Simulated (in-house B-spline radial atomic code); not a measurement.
Radial electron density of Md XXXVIII (Md37+), [Kr] 4d10 4f14 5s2 5p2. Level of theory: Dirac-Hartree-Fock, average of configuration, Fermi nucleus of rms radius 5.89206 fm; calculated with a radial B-spline atomic code at the basis-set limit.

Columns: r (bohr), 4πr²n(r) (electrons per bohr), bar.

```
0.000198     4.45 #
0.000241    5.954 #
0.000293    7.881 ##
0.000357    10.37 ##
0.000434    13.52 ###
0.000529    17.55 ####
0.000643    22.55 #####
0.000783    28.83 ######
0.000953    36.54 ########
 0.00116    45.93 ##########
 0.00141    57.04 #############
 0.00172    70.29 ################
 0.00209    85.04 ###################
 0.00254    101.2 #######################
  0.0031    118.5 ##########################
 0.00377      135 ##############################
 0.00459    149.7 #################################
 0.00558    160.5 ####################################
 0.00679    165.9 #####################################
 0.00827      165 #####################################
  0.0101    158.3 ###################################
  0.0122    149.7 #################################
  0.0149    143.3 ################################
  0.0181    145.5 ################################
  0.0221      159 ###################################
  0.0269    179.6 ########################################
  0.0327    196.2 ############################################
  0.0398    197.4 ############################################
  0.0484    181.5 ########################################
  0.0589    163.5 ####################################
  0.0717    164.1 #####################################
  0.0873    184.4 #########################################
   0.106    196.3 ############################################
   0.129    175.2 #######################################
   0.157    138.1 ###############################
   0.192    125.9 ############################
   0.233    139.3 ###############################
   0.284    135.7 ##############################
   0.345    98.76 ######################
    0.42    54.98 ############
   0.511    27.26 ######
   0.622    12.46 ###
   0.757    4.212 #
   0.922   0.8172 
    1.12  0.07942 
    1.37 0.002872 
    1.66 4.34e-05 
    2.02 1.591e-07
```

On this grid the curve has 4 maxima, near 0.00679, 0.0398, 0.106, 0.233 bohr.

The 5p1/2 radial function P(r) = rR(r), positive near the nucleus, with its small component Q(r) (sign convention: Q ≈ (P' + κP/r)/2c):

```csv
r (bohr),P,Q
0.000198,0.01243,0.03266
0.000293,0.01829,0.04302
0.000434,0.02584,0.05607
0.000643,0.03592,0.07237
0.000953,0.04986,0.09242
0.00141,0.06955,0.1163
0.00209,0.09828,0.1436
0.0031,0.1406,0.1724
0.00459,0.2022,0.1977
0.00679,0.2882,0.2114
0.0101,0.3985,0.2005
0.0149,0.5036,0.1519
0.0221,0.532,0.05972
0.0327,0.3514,-0.05112
0.0484,-0.1261,-0.1184
0.0717,-0.6648,-0.07741
0.106,-0.5534,0.03815
0.157,0.5001,0.08005
0.233,0.9896,-0.005323
0.345,-0.4693,-0.05724
0.511,-1.701,-0.01414
0.757,-0.9059,0.01025
1.12,-0.1134,0.002388
1.66,-0.002076,5.503e-05
```

Timing: a run of the calculation behind this took 1.1 s of wall time on one thread (processor not recorded).
